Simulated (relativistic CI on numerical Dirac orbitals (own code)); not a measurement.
## Fm II: computed level list

These numbers are calculated, not measured: Dirac-Coulomb-Breit CI, orbitals from a KLI potential per configuration, model QED, valence Slater integrals scaled by 0.85, P86 correlation estimate, and configurations built on the next ion tied to the tabulated ionisation energy (semi-empirical) (own radial code, finite nucleus).

CI space (outside the closed core [Rn]): 5f¹²7s, 5f¹²6d, 5f¹²7p, 5f¹²7d, 5f¹²8s, 5f¹²6f, 5f¹²7f, 5f¹³, 5f¹¹7s², 5f¹¹7s6d, 5f¹¹6d², 5f¹¹6d7p, 5f¹¹7s7p, 5f¹²8p, 5f¹²9s, 5f¹⁰7s²6d, 5f¹²8d, 5f¹²9p, 5f¹¹7p², 5f¹²5g, 5f¹²9d, 5f¹¹7s8p, 5f¹¹7s8s, 5f¹¹7s9s. Levels of other configurations are missing.

```
No.  Configuration  Term     J  E (eV)   %  Next component (%)  Landé g
  1         5f¹²7s    ⁴H  13/2  0.0000  95                3 ²I    1.226
  2         5f¹²7s    ²H  11/2  0.0950  64               30 ⁴H    1.098
  3         5f¹²7s    ⁴F   9/2  0.4280  60               33 ²G    1.241
  4         5f¹²7s    ²F   7/2  0.4878  41               35 ²G    1.041
  5       5f¹¹7s²‡   ⁴I°  15/2  0.6051  85              10 ²K°    1.185
  6         5f¹²7s    ²D   3/2  1.6019  45               40 ⁴F    0.710
  7         5f¹²7s    ²D   5/2  1.6156  45               21 ⁴F    1.164
  8         5f¹²7s    ⁴H  11/2  1.6709  66               31 ²H    1.119
  9         5f¹²7s    ⁴H   9/2  1.6735  66               31 ²H    0.951
 10       5f¹¹7s²‡   ²G°   9/2  1.7433  39              35 ⁴F°    1.143
 11      5f¹¹7s6d‡   ⁶G°  13/2  1.9240  69              16 ⁶H°    1.341
 12       5f¹¹7s²‡   ²H°  11/2  1.9526  48              22 ⁴G°    1.111
 13      5f¹¹7s6d‡   ⁶H°  15/2  2.0733  72              14 ⁶I°    1.299
 14         5f¹²7s    ⁴H   7/2  2.0917  33               30 ⁴F    0.948
 15         5f¹²7s    ²G   9/2  2.1071  31               31 ⁴F    1.117
 16       5f¹¹7s²‡   ⁴I°  13/2  2.1784  92               3 ²K°    1.102
 17         5f¹²7s    ⁴F   7/2  2.2238  49               42 ²F    1.166
 18         5f¹²7s    ⁴F   5/2  2.2360  52               44 ²F    0.953
 19      5f¹¹7s6d‡   ⁴G°  11/2  2.2748  36              23 ⁶G°    1.225
 20      5f¹¹7s6d‡   ⁶L°  19/2  2.2827  35              31 ⁴L°    1.185
 21      5f¹¹7s6d‡   ⁶I°  17/2  2.3305  26              22 ⁶K°    1.170
 22           5f¹³   ²F°   7/2  2.3504  83      10 5f¹¹6d² ²F°    1.142
 23      5f¹¹7s6d‡   ⁶L°  21/2  2.3803  89              10 ⁴M°    1.227
 24       5f¹¹7s²‡   ²P°   3/2  2.3874  33              27 ²D°    1.274
 25      5f¹¹7s6d‡   ⁴H°  13/2  2.4199  38              16 ⁴I°    1.201
 26      5f¹¹7s6d‡   ⁶I°  17/2  2.4341  31              25 ²L°    1.145
 27      5f¹¹7s6d‡   ⁴K°  15/2  2.5795  26              20 ⁴I°    1.123
 28      5f¹¹7s6d‡   ⁶K°  19/2  2.5882  59              32 ⁴L°    1.217
 29         5f¹²6d    ⁴F   9/2  2.7463  80               12 ⁴G    1.298
 30      5f¹¹7s6d‡   ⁴K°  17/2  2.7731  42              24 ⁶I°    1.187
 31      5f¹¹7s6d‡   ⁴G°   9/2  2.9306  29              22 ²G°    1.118
 32      5f¹¹7s6d‡   ²K°  15/2  2.9336  27              27 ⁴I°    1.146
 33      5f¹¹7s6d‡   ²I°  13/2  2.9575  28              14 ⁴I°    1.130
 34      5f¹¹7s6d‡   ⁶G°  11/2  2.9932  20              18 ²H°    1.174
 35      5f¹¹7s6d‡   ⁴F°   9/2  3.0576  23              21 ⁴G°    1.283
 36      5f¹¹7s6d‡   ⁴L°  19/2  3.0669  76       9 5f¹¹6d² ⁴L°    1.147
 37       5f¹¹7s²‡   ⁴I°   9/2  3.1105  30              27 ²H°    1.007
 38         5f¹²6d    ⁴G  11/2  3.1115  81               12 ⁴H    1.244
 39      5f¹¹7s6d‡   ⁴G°  11/2  3.1156  33              10 ⁴H°    1.180
 40         5f¹²6d    ²K  15/2  3.1182  56               36 ⁴K    1.075
 41         5f¹²6d    ⁴K  17/2  3.1584  96                3 ²L    1.173
 42      5f¹¹7s6d‡   ⁴F°   7/2  3.1799  25              20 ⁴G°    1.181
 43      5f¹¹7s6d‡   ⁴K°  17/2  3.1901  67      12 5f¹¹6d² ⁴K°    1.159
 44      5f¹¹7s6d‡   ⁴H°  13/2  3.2150  48              12 ⁴I°    1.201
 45         5f¹²6d    ⁴F   7/2  3.2306  40               32 ²F    1.188
 46      5f¹¹7s6d‡   ⁴G°  11/2  3.2565  25              24 ⁶F°    1.256
 47       5f¹¹7s²‡   ²D°   5/2  3.2842  44              38 ⁴F°    1.118
 48      5f¹¹7s6d‡   ⁴I°  15/2  3.2967  59      11 5f¹¹6d² ⁴I°    1.175
 49         5f¹²7s    ⁴P   5/2  3.3227  46               23 ²F    1.306
 50         5f¹²7s    ⁴F   3/2  3.3726  39               38 ²P    0.974
 51         5f¹²6d    ⁴H  13/2  3.3782  59               21 ⁴I    1.173
 52         5f¹²7p   ⁴G°  11/2  3.3962  41              10 ⁴H°    1.195
 53      5f¹¹7s6d‡   ²H°   9/2  3.4158  19              16 ⁴G°    1.047
 54      5f¹¹7s6d‡   ⁴H°  13/2  3.4417  27              20 ⁶G°    1.212
 55      5f¹¹7s6d‡   ⁴F°   5/2  3.4424  24              17 ⁴G°    1.027
 56      5f¹¹7s6d‡   ⁴G°  11/2  3.4445  19      15 5f¹¹7s² ⁴I°    1.185
 57       5f¹¹7s²‡   ⁴F°   7/2  3.4650  55               7 ²G°    1.204
 58       5f¹¹7s²‡   ⁴G°  11/2  3.4851  12              12 ⁴I°    1.101
 59         5f¹²7s    ⁴P   1/2  3.5110  57               18 ²S    2.163
 60         5f¹²6d    ²H  11/2  3.5111  47               20 ⁴H    1.078
 61         5f¹²6d    ⁴I  15/2  3.5182  84               11 ²K    1.186
 62       5f¹¹7s²‡   ⁴F°   7/2  3.5315  22     12 5f¹¹7s6d ⁴D°    1.172
 63         5f¹²6d    ²F   5/2  3.5320  31               22 ⁴D    1.150
 64         5f¹²7p   ²I°  13/2  3.5379  25              18 ⁴H°    1.133
 65         5f¹²6d    ²G   9/2  3.5580  27               25 ⁴G    1.127
 66         5f¹²6d    ²I  13/2  3.5921  52               23 ⁴H    1.106
 67      5f¹¹7s6d‡   ²I°  11/2  3.6054  16              15 ²H°    1.062
 68      5f¹¹7s6d‡   ⁴H°  13/2  3.6120  26              24 ⁴I°    1.167
 69      5f¹¹7s6d‡   ⁴I°  15/2  3.6195  37              31 ⁶H°    1.212
 70      5f¹¹7s7p‡    ⁶H  15/2  3.6247  50               17 ⁴I    1.255
```

Energies count from the lowest computed level; ° marks odd parity. ‡ marks configurations that were not tied to measured data.

The mean weight of the leading LS term, summed over parents, in these 70 levels is 46 %, and that of the leading jj configuration (from the same eigenvectors) 73 %, so jj coupling describes them better and the LS labels are nominal.

Configurations that consist of the next ion and one excited electron were tied to the tabulated ionisation energy; Rydberg ones are usually within 1,000 to 3,000 cm⁻¹ and the lowest ones within about 6,000 (9,000 in d shells), while levels on excited terms of the next ion carry the error of that term, and the other configurations can be misplaced by 10,000 cm⁻¹ or more. Rates follow the energies as ν³ (E1, M1) or ν⁵ (E2), so rates, branching and lifetimes can be off by large factors. The fine structure of a lone outer electron comes out too small, for d and f at times inverted, and misplaced configurations move strength between like terms.

LS names give the leading component of a level, which can be under half, so a name can repeat, a term be missing and a line seem to break the LS rules.

Timing: the run behind this took 28 s (wall time) on one thread (processor not recorded).
